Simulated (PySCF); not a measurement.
The aim was a calculation of AgF, charge -1, doublet, geometry from GFN2-xTB (such geometries of metal compounds can be far from the true shape) (the multiplicity is a formal guess) (core potentials on Ag) (a gas-phase anion, which may not be bound at this level) with CASSCF(7,5)/def2-SVP (PySCF).

PySCF was given this input:
```python
from pyscf import gto, scf, mcscf
import numpy

mol = gto.M(
    atom='''
Ag   -0.00000000   -0.00000000   -0.38161678
F     0.00000000    0.00000000    1.99288764
''',
    basis='def2-svp',
    ecp={'Ag': 'def2-svp'},
    charge=-1,
    spin=1,
    verbose=4,
)

mf = scf.ROHF(mol)
mf.kernel()
mc = mcscf.CASSCF(mf, 7, 5)
mc.fix_spin_(ss=0.75)
mc.kernel()
occ = numpy.linalg.eigvalsh(mc.fcisolver.make_rdm1(mc.ci, mc.ncas, mc.nelecas))[::-1]
ss = mc.fcisolver.spin_square(mc.ci, mc.ncas, mc.nelecas)[0]
print('natural occupations', occ.round(4), ' <S^2>', round(ss, 4))
```

Output, abridged:

```
PySCF version 2.14.0

[INPUT] verbose = 4
[INPUT] num. atoms = 2
[INPUT] num. electrons = 29
[INPUT] charge = -1
[INPUT] spin (= nelec alpha-beta = 2S) = 1
[INPUT] symmetry False subgroup None
[INPUT] Mole.unit = angstrom
[INPUT] Symbol           X                Y                Z      unit          X                Y                Z       unit  Magmom
[...]
nuclear repulsion = 38.1087111504808
number of shells = 17
number of NR pGTOs = 81
number of NR cGTOs = 45
basis = def2-svp
ecp = {'Ag': 'def2-svp'}

******** <class 'pyscf.scf.rohf.ROHF'> ********
method = ROHF
initial guess = minao
damping factor = 0
level_shift factor = 0
DIIS = <class 'pyscf.scf.diis.CDIIS'>
diis_start_cycle = 1
diis_space = 8
diis_damp = 0
SCF conv_tol = 1e-09
SCF conv_tol_grad = None
SCF max_cycles = 50
direct_scf = True
direct_scf_tol = 1e-13
num. doubly occ = 14  num. singly occ = 1
Set gradient conv threshold to 3.16228e-05
init E= -232.099388579846
[...]
cycle= 1 E= -244.980929854377  delta_E= -12.9  |g|= 1.34  |ddm|= 2.34
[...]
cycle= 2 E= -245.23110276476  delta_E= -0.25  |g|= 1.03  |ddm|= 2.54
[...]
cycle= 3 E= -245.43931824555  delta_E= -0.208  |g|= 0.0307  |ddm|= 0.791
[...]
cycle= 4 E= -245.439914313195  delta_E= -0.000596  |g|= 0.0105  |ddm|= 0.0556
[...]
cycle= 5 E= -245.43997969666  delta_E= -6.54e-05  |g|= 0.00475  |ddm|= 0.0155
[...]
cycle= 6 E= -245.439995464182  delta_E= -1.58e-05  |g|= 0.00146  |ddm|= 0.00854
[...]
cycle= 7 E= -245.439997325331  delta_E= -1.86e-06  |g|= 0.00045  |ddm|= 0.00363
[...]
cycle= 8 E= -245.439997432552  delta_E= -1.07e-07  |g|= 0.000111  |ddm|= 0.000655
[...]
cycle= 9 E= -245.439997449153  delta_E= -1.66e-08  |g|= 3.92e-05  |ddm|= 0.000307
[...]
cycle= 10 E= -245.439997451322  delta_E= -2.17e-09  |g|= 1.02e-05  |ddm|= 0.000119
[...]
cycle= 11 E= -245.439997451469  delta_E= -1.47e-10  |g|= 1.91e-06  |ddm|= 3.58e-05
[...]
Extra cycle  E= -245.439997451472  delta_E= -2.56e-12  |g|= 8.81e-07  |ddm|= 3.31e-06
converged SCF energy = -245.439997451472

******** <class 'pyscf.mcscf.mc1step.CASSCF'> ********
CAS (3e+2e, 7o), ncore = 12, nvir = 26
max_cycle_macro = 50
max_cycle_micro = 4
conv_tol = 1e-07
conv_tol_grad = None
orbital rotation max_stepsize = 0.02
orbital rotation threshold for CI restart = 0.01
augmented hessian ah_max_cycle = 30
augmented hessian ah_conv_tol = 1e-12
augmented hessian ah_linear dependence = 1e-14
augmented hessian ah_level shift = 1e-08
augmented hessian ah_start_tol = 2.5
augmented hessian ah_start_cycle = 3
[...]
CASCI E = -245.441451259525  S^2 = 0.7500000
[...]
macro iter   3 ( 21 JK    4 micro), CASSCF E = -245.489789184625  dE = -2.20209836e-03  S^2 = 0.7500000
               |grad[o]|=0.0199  |grad[c]|=0.0047  |ddm|=0.00881  |maxRot[o]|=0.279
macro iter   4 ( 21 JK    4 micro), CASSCF E = -245.491115398300  dE = -1.32621368e-03  S^2 = 0.7500000
               |grad[o]|=0.0052  |grad[c]|=0.0108  |ddm|=0.00325  |maxRot[o]|=0.286
macro iter   5 ( 21 JK    4 micro), CASSCF E = -245.493567523394  dE = -2.45212509e-03  S^2 = 0.7500000
               |grad[o]|=0.0042  |grad[c]|=0.00684  |ddm|=0.00284  |maxRot[o]|=0.297
macro iter   6 ( 20 JK    4 micro), CASSCF E = -245.494230086389  dE = -6.62562995e-04  S^2 = 0.7500000
               |grad[o]|=0.00356  |grad[c]|=0.00517  |ddm|=0.00452  |maxRot[o]|=0.198
macro iter   7 ( 21 JK    4 micro), CASSCF E = -245.496232270509  dE = -2.00218412e-03  S^2 = 0.7500000
               |grad[o]|=0.0014  |grad[c]|=0.0163  |ddm|=0.00101  |maxRot[o]|=0.313
macro iter   8 ( 21 JK    4 micro), CASSCF E = -245.499625974897  dE = -3.39370439e-03  S^2 = 0.7500000
               |grad[o]|=0.00458  |grad[c]|=0.0108  |ddm|=0.00149  |maxRot[o]|=0.313
macro iter   9 ( 21 JK    4 micro), CASSCF E = -245.502502833541  dE = -2.87685864e-03  S^2 = 0.7500000
               |grad[o]|=0.00518  |grad[c]|=0.00663  |ddm|=0.00149  |maxRot[o]|=0.313
macro iter  10 ( 21 JK    4 micro), CASSCF E = -245.503794760372  dE = -1.29192683e-03  S^2 = 0.7500000
               |grad[o]|=0.00379  |grad[c]|=0.00622  |ddm|=0.00158  |maxRot[o]|=0.313
macro iter  11 ( 13 JK    4 micro), CASSCF E = -245.503828117198  dE = -3.33568257e-05  S^2 = 0.7500000
               |grad[o]|=0.00149  |grad[c]|=0.00237  |ddm|=0.00153  |maxRot[o]|=0.039
macro iter  12 (  7 JK    2 micro), CASSCF E = -245.503828423772  dE = -3.06573867e-07  S^2 = 0.7500000
               |grad[o]|=0.000255  |grad[c]|=0.000366  |ddm|=0.00032  |maxRot[o]|=0.00397
macro iter  13 (  4 JK    1 micro), CASSCF E = -245.503828447896  dE = -2.41243185e-08  S^2 = 0.7500000
               |grad[o]|=7.49e-05  |grad[c]|=0.000205  |ddm|=4.75e-05  |maxRot[o]|=0.000736
1-step CASSCF converged in  13 macro (233 JK  47 micro) steps
CASSCF canonicalization
Density matrix diagonal elements [1.98187938 1.97704435 1.00131116 0.00408229 0.01367845 0.01369612
 0.00830824]
CASSCF energy = -245.503828447896
CASCI E = -245.503828447896  E(CI) = -6.29488677057336  S^2 = 0.7500000
natural occupations [1.9828 1.9784 1.0008 0.0192 0.0149 0.002  0.002 ]  <S^2> 0.75
```

### Question
What went wrong, and how is it mended?

### Answer
The numbers of orbitals and electrons are swapped; PySCF takes orbitals first. The run ends without an error, but with the wrong result: -245.50383 Eh against -245.45321 Eh for the correct input (-31.76 kcal/mol). Mend: CASSCF(mf, 5, 7).
```diff
 mf.kernel()
-mc = mcscf.CASSCF(mf, 7, 5)
+mc = mcscf.CASSCF(mf, 5, 7)
 mc.fix_spin_(ss=0.75)
```
